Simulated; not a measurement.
`C[Si](C)(N)Cl` + HCl → `C[Si](N)(Cl)Cl` + CH₄ at 298.15 K and 1 bar (ligand exchange at the Si–C bond).

Program: an electronic-structure code. Geometries: PBE0-D4/def2-TZVP. ΔE: electronic, gas phase. CCSD(T)/CBS is the MP2 limit (def2-TZVPP, def2-QZVPP) plus CCSD(T) − MP2 in def2-TZVPP, frozen cores. This one scheme is used for every species. One conformer a species, not always the lowest.

```csv
species,CCSD(T)/CBS energy (Eh),H − E (kJ/mol),S (J/(mol·K))
`C[Si](C)(N)Cl`,-884.60739,292.8,367.1
HCl,-460.38127,26.6,186.8
`C[Si](N)(Cl)Cl`,-1304.56570,198.8,363.5
CH₄,-40.46206,127.4,186.2
```

H − E and S are ideal-gas, rigid-rotor, harmonic terms from PBE0-D4/def2-TZVP, for one conformer and one mirror image of each species. 1 Eh = 2625.50 kJ/mol, R = 8.31446 J/(mol·K).

Problem. By hand: ΔE, ΔH, ΔS and ΔG.

Solution. ΔE = (-1304.56570) + (-40.46206) − (-884.60739) − (-460.38127) = -0.03910 Eh = -102.7 kJ/mol. Δ(H − E) = 198.8 + 127.4 − 292.8 − 26.6 = 6.8, so ΔH = -95.9 kJ/mol. ΔS = 363.5 + 186.2 − 367.1 − 186.8 = -4.2 J/(mol·K). ΔG = -95.9 − 298.15 × (-4.2)/1000 = -94.6 kJ/mol.

Problem. By hand: the equilibrium constant, and the temperature at which ΔG would vanish if ΔH and ΔS stayed fixed.

Solution. log₁₀ K = −ΔG/(RT ln 10) = 16.6. ΔG = 0 at ΔH/ΔS = 22833 K, far beyond where these terms or the molecules hold.

The number of gas molecules stays the same, so ΔS is small and ΔH decides. A doubt of 5 kJ/mol in ΔE shifts log₁₀ K by 0.9 here. Other conformers and mirror images would add mixing entropy, several J/(mol·K) or more a flexible species. These are equilibria of isolated gas molecules and say nothing of rates. Largest T1 diagnostic: 0.009 (customary marks: 0.02 for closed shells, 0.045 for open ones).

Wall times of runs on species here (2 to 13 atoms): PBE0-D4/def2-TZVPP single point (4 runs), 0.2 to 4.5 s each on 2 to 4 threads; PBE0-D4/def2-TZVP relaxation (4 runs), 0.65 to 35 s each on 2 to 4 threads; MP2/def2-QZVPP single point (2 runs), 24 to 38 s each on 4 threads; CCSD(T)/def2-TZVPP single point (4 runs), 0.25 s to 5.5 min each on 2 to 4 threads. The processor was Arm Neoverse V1 (where recorded). Some hosts were shared, and the program was a development build.
